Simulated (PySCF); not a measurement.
# Correlation energy of Co (cobalt, neutral)

[Ar] 3d7 4s1 5s1, high-spin 6F determinant (an excited configuration). Calculation: PySCF 2.14, in aug-cc-pVTZ-DK; scalar relativity by spin-free X2C-1e. Frozen: [Ar]; 9 electrons correlated.

```tsv
level	correlation energy (mhartree)
CCSD	-216.82
(T)	-6.20
CCSD(T)	-223.02
```

Diagnostics: T1 = 0.016, D1 = 0.0545, largest double amplitude 0.045.

Question: Is a single reference adequate?

Answer: Yes: T1 lies below 0.03 and no double amplitude reaches 0.07.
